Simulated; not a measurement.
The neodymium ion Nd2+, configuration [Xe] 4f2 6p2 (not the ground configuration). Method: Dirac Kohn-Sham, PBE, spin-unpolarised, spherical densities, finite nucleus; open shells fill j = l - 1/2 first; Fermi nuclear charge, rms radius 4.9123 fm; computed with a radial shooting solver on a logarithmic mesh with Libxc functionals.

X-ray form factor f0, the Fourier transform of the density (f0(0) = 58):

| sin(theta)/lambda (1/angstrom) | f0 (electrons) |
|---|---|
| 0.05 | 56.858 |
| 0.1 | 54.150 |
| 0.15 | 51.013 |
| 0.2 | 47.907 |
| 0.25 | 44.852 |
| 0.3 | 41.887 |
| 0.4 | 36.609 |
| 0.5 | 32.376 |
| 0.6 | 28.911 |
| 0.8 | 23.440 |
| 1 | 19.597 |
| 1.25 | 16.510 |
| 1.5 | 14.300 |
| 2 | 10.498 |

The run behind this took 0.23 s of wall time on one thread (processor not recorded).
